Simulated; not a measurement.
The gradient vanishes at this geometry of Ge(CH3)(OH)3.

```xyz
11

Ge    -0.1002     0.0000    -0.3456
C     -0.1431     0.0000     1.5780
H     -1.1835     0.0000     1.9049
H      0.3472    -0.8920     1.9675
H      0.3472     0.8920     1.9675
O      1.5050     0.0000    -1.1129
H      2.2372     0.0000    -0.4942
O     -0.9132     1.4548    -0.9346
H     -0.5917     1.7250    -1.7981
O     -0.9132    -1.4548    -0.9346
H     -0.5917    -1.7250    -1.7981
```
Charge 0, spin multiplicity 1.

**Question.** A frequency calculation with PBE0/def2-TZVP, restricted follows. What does it show?

**Answer.** Saddle of order 2, 203i, 91i cm⁻¹. Vibrational wavenumbers (cm⁻¹): 203i, 91i, 89, 173, 196, 204 (the lowest ones). The lowest imaginary mode moves mainly H7. Stepping along it and relaxing lowers the energy by 6.77 kJ/mol: the bonds are kept, in a shape that is tetrahedral (that point against this one: another conformation, C–Ge–O–H torsions 129° against 0/154°), and the point group is then C3 (minimum).
